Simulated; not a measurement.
Starting geometry of a relaxation: Al(OH)3, multiplicity 1.

```xyz
7

Al     0.0228    -0.0099    -0.0002
O     -1.0718    -1.2823     0.1034
H     -1.9128    -1.3968    -0.2991
O     -0.3507     1.3293    -0.9430
H      0.0835     2.1217    -1.1623
O      1.4085    -0.0762     0.8939
H      1.8206    -0.6857     1.4073
```
Charge 0, spin multiplicity 1.

Calculation: PBE0/def2-TZVP, unrestricted.

After 6 energy evaluations the energy has fallen by 4.36 kcal/mol and the intended bonds are there, in a shape that is trigonal planar. The end point (C3h): minimum.

Final geometry:
```xyz
7

Al     0.0000     0.0000     0.0000
O     -1.0475    -1.3174     0.1430
H     -1.8850    -1.3569    -0.3153
O     -0.4195     1.3099    -0.9805
H      0.1471     2.0721    -1.0859
O      1.4670     0.0075     0.8376
H      1.7379    -0.7150     1.4010
```

No other multiplicity that converged ends lower. At the end point <S²> = 0.00. Bonds are judged by distance (1.2 times the sum of covalent radii, 1.32 for bridging hydrogen, 1.5 where pieces are held stiffly; atoms across a flat four-ring of two O, N, S or halogen bridges, and doubly bridged s-block atoms, are not joined).
